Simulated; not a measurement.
Polarisability of the lawrencium ion Lr+, [Rn] 5f14 7s2, at imaginary frequency. All-electron calculation, scalar-relativistic Kohn-Sham, LB94 model potential, spin-polarised, spherical densities, finite nucleus; Fermi nuclear charge, rms radius 5.95 fm (estimated from 0.836 A^(1/3) + 0.57 fm). Program: a radial shooting solver on a logarithmic mesh with Libxc functionals. Response by self-consistent Sternheimer equations with the Hartree and adiabatic LDA kernel, the relativistic mass of each level held fixed and spin-orbit coupling left out.

| w (hartree) | alpha1(iw) (bohr^3) | alpha2(iw) (bohr^5) |
|---|---|---|
| 0.00266 | 37.84 | 533.4 |
| 0.0143 | 37.74 | 528.2 |
| 0.0360 | 37.23 | 501.9 |
| 0.0697 | 35.69 | 437.0 |
| 0.118 | 32.34 | 343.6 |
| 0.186 | 26.93 | 253.9 |
| 0.280 | 20.42 | 182.2 |
| 0.413 | 14.40 | 125.6 |
| 0.605 | 9.790 | 81.16 |
| 0.892 | 6.572 | 48.73 |
| 1.35 | 4.306 | 27.17 |
| 2.12 | 2.627 | 13.83 |
| 3.59 | 1.384 | 6.065 |
| 6.94 | 0.5498 | 2.013 |
| 17.5 | 0.1242 | 0.3788 |

Static values: alpha1 = 37.84 bohr^3 (5.607 angstrom^3; uncoupled 65.31), alpha2 = 533.5 bohr^5, alpha3 = 4224 bohr^7. C6 = 363.2, C8 = 18680, triple-dipole C9 = 9358 atomic units. One-pole (London) frequency 4 C6 / (3 alpha1^2) = 0.338 hartree, against 0.591 for minus the highest occupied eigenvalue.

Timing: the run behind this took 4.6 s on one thread (processor not recorded).
